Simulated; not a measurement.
All-electron atom: Rh42+ in [He] 2s1. Method: Dirac Kohn-Sham, PBE, spin-unpolarised, spherical densities, finite nucleus; Fermi nuclear charge, rms radius 4.4945 fm; computed with a radial shooting solver on a logarithmic mesh with Libxc functionals.

Unscreened Slater integrals over Kohn-Sham orbitals (hartree). Large and small components are both included.

| integral | value |
|---|---|
| F0(2s1/2,2s1/2) | 6.8519 |
| F0(2s1/2,1s1/2) | 9.6714 |
| G0(2s1/2,1s1/2) | 1.0525 |
| F0(1s1/2,1s1/2) | 29.041 |

Cost: the calculation behind this took 0.02 s (wall time) on one thread (processor not recorded).
